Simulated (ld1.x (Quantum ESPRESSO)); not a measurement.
**Si (Z = 14): excitation energies, all-electron against PAW**

ld1.x (Quantum ESPRESSO) 7.5 input, shortened:

```
&input
   title='Si', zed=14., rel=2, dft='PZ', iswitch=3,
   config='[Ne] 3s2 3p2', rel_dist='average'
 /
 &inputp
   pseudotype=3, lpaw=.true., tm=.true., lloc=-2, rcloc=0.90,
   nlcc=.true., new_core_ps=.true., rcore=0.55,
   which_augfun='PSQ', rmatch_augfun_nc=.true.
 /
4
2S  1  0   2.00   0.00  0.80  0.90  0.0
3S  2  0   2.00   0.00  0.80  0.90  0.0
2P  2  1   6.00   0.00  0.85  1.00  0.0
3P  3  1   2.00   0.00  0.85  1.00  0.0
 &test
   configts(1)='2s2 2p6 3s2 3p2'
 /
```

Open shells are filled in proportion to 2j + 1 (rel_dist='average').

Energies are relative to the spin-unpolarised reference configuration 2s2 2p6 3s2 3p2; without spin polarisation the order of configurations can differ from experiment. Not all tests gave a result: 4 of 7 tests not solved or not reliable. Left out of the table: 2s2 2p6 3s2 3p1 (solver errors, printed error -1701 eV); 2s2 2p6 3s2 3p0 (solver errors, printed error -1576 eV); 2s2 2p6 3s1 3p0 (solver errors, printed error -1431 eV); 2s2 2p6 3s1 3p2 (solver errors, printed error -1686 eV). The frozen-core shift is the all-electron ΔE with the core orbitals held at their reference shape minus the fully relaxed ΔE.

```csv
valence configuration,charge,ΔE all-electron (eV),error AE − PS (meV),frozen-core shift (meV)
2s2 2p6 3s2 3p2.3,-0.3,-0.957,0.0,0.0
2s2 2p6 3s1 3p3,0,6.806,+0.1,0.0
2s2 2p6 3s0 3p4,0,13.779,+0.4,0.0
```

The ghost test of this file was not conclusive.

Run time: the calculation behind this took 2.8 s on one thread (processor not recorded).
